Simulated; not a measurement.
Initial-state core-level shifts of the neptunium ion Np+ when its valence configuration changes from [Rn] 5f4 6d1 7s1. Calculated with a radial shooting solver on a logarithmic mesh with Libxc functionals: scalar-relativistic Kohn-Sham, PBEsol, spin-unpolarised, spherical densities, point nucleus. Shifts are changes of the shell-averaged eigenvalues in eV (positive: less bound).

valence                   3s       3p       4p       4f
5f3.5 6d1.5 7s1       -2.514   -2.514   -2.479   -2.496
5f4 6d1 7s0.5 7p0.5   -0.700   -0.700   -0.702   -0.702
5f4.5 6d0.5 7s1       +2.357   +2.357   +2.330   +2.345
5f4 6d2               +1.222   +1.222   +1.219   +1.218
5f4 7s2               -1.343   -1.343   -1.338   -1.337
5f4 6d1 7p1           -1.386   -1.386   -1.390   -1.389
5f2 6d3 7s1          -10.821  -10.819  -10.624  -10.701
5f5 7s1               +4.528   +4.528   +4.483   +4.511
5f3 6d1 7s1 7p1       -8.086   -8.084   -7.998   -8.032

Time and hardware: 10 timed runs behind this took 0.22 to 0.25 s of wall time each (median 0.23 s), on one thread (processor not recorded).
